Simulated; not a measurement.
Species: Mc. Configuration: [Rn] 5f14 6d10 7s2 7p3 (a chosen configuration; the ground configuration is not known). Calculated with a radial shooting solver on a logarithmic mesh with Libxc functionals: Dirac Kohn-Sham, exchange-only LDA, spin-unpolarised, spherical densities, finite nucleus; open shells fill j = l - 1/2 first; Fermi nuclear charge, rms radius 6.1 fm (estimated from 0.836 A^(1/3) + 0.57 fm).

Spin-orbit splittings of the eigenvalues, e(l+1/2) - e(l-1/2), with zeta = 2 splitting/(2l+1) and mean radii in bohr:

| shell | occ. | splitting (eV) | zeta (eV) | <r> j=l-1/2 | <r> j=l+1/2 |
|---|---|---|---|---|---|
| 2p | 6 | 12630 | 8423 | 0.02929 | 0.04325 |
| 3p | 6 | 3069 | 2046 | 0.09360 | 0.1185 |
| 3d | 10 | 505.7 | 202.3 | 0.1008 | 0.1074 |
| 4p | 6 | 882.3 | 588.2 | 0.2133 | 0.2585 |
| 4d | 10 | 138.1 | 55.22 | 0.2495 | 0.2612 |
| 4f | 14 | 40.99 | 11.71 | 0.2401 | 0.2456 |
| 5p | 6 | 258.7 | 172.5 | 0.4350 | 0.5225 |
| 5d | 10 | 35.86 | 14.34 | 0.5489 | 0.5743 |
| 5f | 14 | 7.946 | 2.270 | 0.6506 | 0.6660 |
| 6p | 6 | 57.64 | 38.43 | 0.9144 | 1.137 |
| 6d | 10 | 4.905 | 1.962 | 1.427 | 1.536 |
| 7p | 3 | 4.589 | 3.059 | 2.591 | 3.977 |

Timing: the run behind this took 0.24 s of wall time on one thread (processor not recorded).
